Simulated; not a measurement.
One geometry of C4H16N4V⁺, that is V(NH2)2(NMe2)2 with one electron fewer, several levels of theory.

```yaml
crystal:
  periodic: [false, false, false]
  atoms:
    - {symbol: V, position_ang: [0.567609, 0.001512, 0.518241]}
    - {symbol: N, position_ang: [0.379593, -0.017677, 2.369745]}
    - {symbol: H, position_ang: [-0.510563, 0.175658, 2.847039]}
    - {symbol: H, position_ang: [0.963592, -0.600834, 2.982964]}
    - {symbol: N, position_ang: [2.397142, 0.015540, 0.174979]}
    - {symbol: H, position_ang: [2.793031, -0.197556, -0.749932]}
    - {symbol: H, position_ang: [3.061493, 0.605856, 0.691935]}
    - {symbol: N, position_ang: [-0.342059, 1.499141, -0.116085]}
    - {symbol: C, position_ang: [-0.420058, 2.729030, 0.645445]}
    - {symbol: C, position_ang: [-0.678434, 1.664038, -1.514762]}
    - {symbol: H, position_ang: [0.248821, 3.527954, 0.236493]}
    - {symbol: H, position_ang: [-0.127236, 2.544827, 1.698220]}
    - {symbol: H, position_ang: [-1.457072, 3.147872, 0.639258]}
    - {symbol: H, position_ang: [-0.570525, 0.701736, -2.054616]}
    - {symbol: H, position_ang: [-1.732042, 2.015457, -1.647516]}
    - {symbol: H, position_ang: [-0.023600, 2.416163, -2.022299]}
    - {symbol: N, position_ang: [-0.142515, -1.495932, -0.334195]}
    - {symbol: C, position_ang: [-1.559885, -1.653480, -0.583649]}
    - {symbol: C, position_ang: [0.601308, -2.735289, -0.430496]}
    - {symbol: H, position_ang: [-1.756810, -2.029952, -1.618214]}
    - {symbol: H, position_ang: [-2.083102, -0.683261, -0.468541]}
    - {symbol: H, position_ang: [-2.035707, -2.383636, 0.118245]}
    - {symbol: H, position_ang: [1.671838, -2.555567, -0.207030]}
    - {symbol: H, position_ang: [0.226730, -3.514721, 0.280109]}
    - {symbol: H, position_ang: [0.528461, -3.176879, -1.455336]}
basis:
  gaussian: {orbitals: def2-TZVP, initial_orbitals: start.molden}
total_charge: 1
magnetization: {spin_polarized: true, initial_magnetization: 2}
hamiltonian: {xc: {name: B2PLYP}}
scf: {omitted_lower_state_checks: [starts]}
```

The file start.molden holds the orbitals of an earlier run on this structure, at another level or in another basis.

```sh
$ dft run in.yaml --threads 6 --pin off --events-out ev --progress --plain --max-ram 7833MiB
```

Output, abridged:

```
Functional definition: B2PLYP
2785 factors; integrals over basis functions are off by at most 1.3e-3 eV
mean field evaluation 1: about -36022.0932 eV, gradient 9.2e0 eV
mean field evaluation 2: about -36022.4879 eV, gradient 6.8e-1 eV
mean field evaluation 4: about -36022.7492 eV, gradient 1.6e-1 eV
mean field evaluation 8: about -36022.7686 eV, gradient 3.4e-1 eV
mean field evaluation 16: about -36022.8285 eV, gradient 3.1e-3 eV
mean field -36022.82848931 eV, -1323.8145298318 hartree, gradient 2.4e-6 eV, S^2 2.098165; 0 other end points of the search recorded, 0 dependent functions left out
13 core orbitals not correlated: weight in the atoms' cores, before any rotation towards them, 1.000 or more for the frozen orbitals, at most 0.000 for the correlated occupied ones
reference -36022.82872010 eV, -1323.8145383135 hartree; 33, 31 occupied and 343, 345 virtual orbitals, 2785 factors
second order -66.96750708 eV of doubles, -0.00000000 eV of singles
Total energy: -36040.90994701 eV, -1324.4790111466 hartree
Checks for a lower state left out: starts
```

It took 46 s on 6 threads of Intel Xeon on a shared host, peak host memory 2.4 GiB.

The first input with `hamiltonian: {xc: pbe, dispersion: d4}`, `output: {orbitals: {seedname: orbitals}}` (abridged; 9.5 s):

```
Functional definition: PBE
mean field -36036.90137739 eV, -1324.3316989299 hartree, gradient 2.0e-5 eV, S^2 2.009447
Total energy: -36037.49994231 eV, -1324.3536957850 hartree
Checks for a lower state left out: starts
```

As the first input, with `gaussian: {orbitals: def2-TZVP}`, `hamiltonian: {xc: pbe0, dispersion: d4}`, `output: {orbitals: {seedname: orbitals}}` (abridged; 1.9 min):

```
Functional definition: PBE0
mean field evaluation 16: about -36037.1697 eV, gradient 1.5e-2 eV
mean field evaluation 32: about -36037.1697 eV, gradient 2.4e-4 eV
mean field -36037.16974367 eV, -1324.3415612088 hartree, gradient 2.6e-6 eV, S^2 2.046987
Total energy: -36037.68770852 eV, -1324.3605960660 hartree
Checks for a lower state left out: starts
```

Geometry: PBE-D4/def2-SVP, that of the neutral doublet.

Correlated methods freeze 13 core orbitals; core or outer-core shells of V are correlated, in sets that lack core-valence functions. At PBE0-D4/def2-TZVP a singlet of charge 1 lies 1.28 eV below the triplet, each at its own geometry.
